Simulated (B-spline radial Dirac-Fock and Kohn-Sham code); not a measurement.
These are calculated numbers from a radial B-spline solver; the model is the independent-particle Dirac-Slater model, thresholds from Dirac-Fock. Kinetic energies are from the vacuum level. Open shells are spread statistically over j, without multiplet splitting. Without correlation, outer binding energies are uncertain by a few eV, most for open f shells.

**Question.** A free atom or ion in its tabulated ground configuration is ionised with 3600 eV photons and gives these photoelectron lines. Identify it and assign the lines.

| kinetic energy (eV) | relative cross section |
| --- | --- |
| 1633.2 | 15.6 |
| 1828.4 | 17.9 |
| 2182.0 | 57.3 |
| 2488.8 | 71.8 |
| 2552.0 | 100.0 |
| 2957.8 | 54.3 |
| 2974.7 | 67.1 |
| 3084.0 | 5.0 |
| 3165.9 | 5.6 |
| 3255.6 | 15.2 |
| 3378.4 | 15.1 |
| 3392.0 | 20.6 |
| 3470.3 | 1.2 |
| 3498.9 | 1.2 |
| 3516.6 | 2.9 |
| 3524.6 | 4.0 |
| 3526.7 | 4.9 |

**Answer.** Es⁵⁺, [Rn] 5f8. Binding energies are hν less the kinetic energy: 4s 1966.8 eV, 4p1/2 1771.6 eV, 4p3/2 1418.0 eV, 4d3/2 1111.2 eV, 4d5/2 1048.0 eV, 4f5/2 642.2 eV, 4f7/2 625.3 eV, 5s 516.0 eV, 5p1/2 434.1 eV, 5p3/2 344.4 eV, 5d3/2 221.6 eV, 5d5/2 208.0 eV, 6s 129.7 eV, 6p1/2 101.1 eV, 6p3/2 83.44 eV, 5f5/2 75.37 eV, 5f7/2 73.27 eV.

**Question.** A free atom or ion in its tabulated ground configuration is ionised with 979 eV photons and gives these photoelectron lines. Identify it and assign the lines.

| kinetic energy (eV) | relative cross section |
| --- | --- |
| 309.4 | 17.0 |
| 410.2 | 17.2 |
| 473.5 | 48.9 |
| 639.7 | 67.1 |
| 651.3 | 100.0 |
| 815.2 | 4.0 |
| 849.5 | 3.6 |
| 858.6 | 69.2 |
| 859.9 | 9.0 |
| 860.8 | 88.7 |

**Answer.** Ta⁶⁺, [Xe] 4f13. Binding energies are hν less the kinetic energy: 4s 669.6 eV, 4p1/2 568.8 eV, 4p3/2 505.5 eV, 4d3/2 339.3 eV, 4d5/2 327.7 eV, 5s 163.8 eV, 5p1/2 129.5 eV, 4f5/2 120.4 eV, 5p3/2 119.1 eV, 4f7/2 118.2 eV.

Timing: one of the runs behind this took 15 s on one thread of Intel Xeon Platinum 8488C (Sapphire Rapids). The host was shared with other jobs, which can slow a run.
